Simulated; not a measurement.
Polarisabilities and homonuclear dispersion coefficients (atomic units). Level of theory: scalar-relativistic Kohn-Sham, LB94 model potential, spin-polarised, spherical densities, finite nucleus; open shells are filled with parallel spins first (spin-orbit coupling, left out, can overturn this in heavy ions); Fermi nuclear charge, rms radius of each element as measured or else 0.836 A^(1/3) + 0.57 fm (a radial shooting solver on a logarithmic mesh with Libxc functionals). Response by self-consistent Sternheimer equations with the Hartree and adiabatic LDA kernel, the relativistic mass of each level held fixed and spin-orbit coupling left out. For heavy and open-shell atoms this level of theory can miss by tens of per cent. "Uncoupled" leaves out the induced potential. Quadrupole and octupole values are given only where no p, d or f shell is open.

| species | configuration | alpha1 (bohr^3) | alpha1, uncoupled | alpha2 (bohr^5) | alpha3 (bohr^7) | C6 | C8 | recommended alpha1 |
|---|---|---|---|---|---|---|---|---|
| Kr+ | [Ar] 3d10 4s2 4p5 | 10.65 | 16.61 | - | - | 65.19 | - | - |
| Eu+ | [Xe] 4f7 6s1 | 58.19 | 84.45 | - | - | 470.5 | - | - |
| Bh3+ | [Rn] 5f14 6d4 | 10.16 | 16.04 | - | - | 71.48 | - | - |
| Sb3+ | [Kr] 4d10 5s2 | 9.200 | 17.21 | 24.39 | 129.9 | 42.96 | 686.1 | - |
| Li+ | [He] | 0.1984 | 0.2123 | 0.1225 | 0.1836 | 0.08162 | 0.2793 | - |
| Rf | [Rn] 5f14 6d2 7s2 | 70.01 | 133.6 | - | - | 832.4 | - | 112 +/- 10 |
| La+ | [Xe] 5d2 | 38.00 | 47.98 | - | - | 305.9 | - | - |
| Ir | [Xe] 4f14 5d7 6s2 | 37.62 | 77.11 | - | - | 386.2 | - | 54 +/- 7 |
| Cd2+ | [Kr] 4d10 | 5.358 | 8.268 | 20.49 | 89.77 | 27.42 | 412.1 | - |

Recommended values: Schwerdtfeger and Nagle, table of static dipole polarisabilities (2023 update), measured or computed.

Timing: 9 timed runs behind this needed 0.07 to 2 s of wall time each (median 1.1 s), on one thread (processor not recorded).
